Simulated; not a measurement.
The numbers below are computed, except where a source is named.
Species: Md3+. Configuration: [Rn] 5f12. Code: a radial shooting solver on a logarithmic mesh with Libxc functionals. Model: scalar-relativistic Kohn-Sham, Slater X-alpha with alpha = 0.853, spin-polarised, spherical densities, finite nucleus; open shells are filled with parallel spins first (spin-orbit coupling, left out, can overturn this in heavy ions); Fermi nuclear charge, rms radius 5.89 fm (estimated from 0.836 A^(1/3) + 0.57 fm).

X-ray form factor f0, the Fourier transform of the density (f0(0) = 98):

sin(theta)/lambda (1/angstrom),f0 (electrons)
0.05,97.164
0.1,94.777
0.15,91.170
0.2,86.779
0.25,82.034
0.3,77.283
0.4,68.573
0.5,61.339
0.6,55.430
0.8,46.375
1,39.725
1.25,33.451
1.5,28.434
2,20.717

The run behind this took 0.37 s of wall time on one thread (processor not recorded).
